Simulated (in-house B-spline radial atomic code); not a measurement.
Response and correlation of the polonium ion Po⁸⁰⁺

Closed shell [He] 2s2. Computed with a B-spline radial code for spherical atoms: Dirac-Hartree-Fock, relativistic RPA (time-dependent Dirac-Hartree-Fock) for the response and second-order many-body perturbation theory for correlation, no-pair Dirac-Coulomb Hamiltonian, finite nucleus.

Command:
```bash
python run_mb.py task.json out
```
Settings (nuclear radius in fm, box in bohr, cutoff in hartree):
```
basis_form          2
Z                   84
core_configuration  [He] 2s2
rms_radius          5.5628
mass_number         209
speed_of_light      137.036
box_radius          1.338
lmax                7
intervals           54
virtual_cutoff      176400.0
```

Time taken, with all properties: 0.2 s on 1 thread of Intel(R) Xeon(R) 6975P-C, with other jobs on the host.

```csv
"multipole (bohr³, bohr⁵, bohr⁷)",uncoupled,coupled RPA
dipole,8.1353e-05,0.00012621
quadrupole,4.7984e-08,4.8618e-08
octupole,3.0199e-10,?
```

Problem. What is the coupled octupole polarisability?

Solution. 3.0473e-10 atomic units, +1 % against the uncoupled value.

Problem. Which subshells carry the dipole polarisability?

Solution. 2s1/2 100.0 %, 1s1/2 0.0 %.

Problem. What does the dipole shielding factor come to?

Solution. The dipole shielding factor is 0.047, against the exact N/Z = 4/84 = 0.048 of the non-relativistic theorem.

Dipole polarisability at imaginary frequency:

```json
{"u (Eh)": "0", "α(iu) (bohr³)": "0.0001262"}
{"u (Eh)": "36.5", "α(iu) (bohr³)": "3.327e-05"}
{"u (Eh)": "109", "α(iu) (bohr³)": "1.741e-05"}
{"u (Eh)": "219", "α(iu) (bohr³)": "8.248e-06"}
{"u (Eh)": "364", "α(iu) (bohr³)": "4.476e-06"}
{"u (Eh)": "729", "α(iu) (bohr³)": "1.912e-06"}
{"u (Eh)": "1460", "α(iu) (bohr³)": "7.35e-07"}
{"u (Eh)": "3640", "α(iu) (bohr³)": "1.813e-07"}
```

Problem. What dispersion coefficients follow for two such ions (the dispersion part alone)?

Solution. C6 = (3/π)∫α(iu)²du = 2.246e-07 hartree·bohr⁶ and C8 = 1.573e-09 hartree·bohr⁸.

Second-order correlation energy by the highest angular momentum of the excited pair (hartree): s -0.02659, p -0.258, d -0.01119, f -0.002912, g -0.001078, h -0.0004901, i -0.0002451, k -0.0001392.

Problem. What is the second-order correlation energy at the partial-wave limit?

Solution. The listed waves sum to -0.30064 hartree; extrapolating the increments as (l + 1/2)⁻⁴ gives -0.30093 hartree, -2.05 eV per electron.
